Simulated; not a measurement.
Question: Lr43+, 60 electrons, occupied as [Kr] 4d10 4f12 5s2 (not the ground configuration). Calculated with a radial shooting solver on a logarithmic mesh with Libxc functionals: Dirac Kohn-Sham, LDA (Slater exchange, Perdew-Wang correlation), spin-unpolarised, spherical densities, finite nucleus; open shells fill j = l - 1/2 first; Fermi nuclear charge, rms radius 5.95 fm (estimated from 0.836 A^(1/3) + 0.57 fm).

Spin-orbit splittings of the eigenvalues, e(l+1/2) - e(l-1/2), with zeta = 2 splitting/(2l+1) and mean radii in bohr:

shell  occ.  splitting (eV)  zeta (eV)  <r> j=l-1/2  <r> j=l+1/2
2p        6            6829       4552      0.03733      0.04916
3p        6            1628       1086       0.1146       0.1356
3d       10           306.4      122.6       0.1160       0.1220
4p        6           469.7      313.2       0.2571       0.2939
4d       10               ?          ?       0.2845       0.2944
4f       12           25.03      7.151       0.2710       0.2755
5p        0           169.1      112.7       0.4879       0.5387

Estimate the 4d splitting.

Answer: 84.42 eV (zeta = 33.77 eV).

Run time: the calculation behind this took 0.13 s on one thread (processor not recorded).
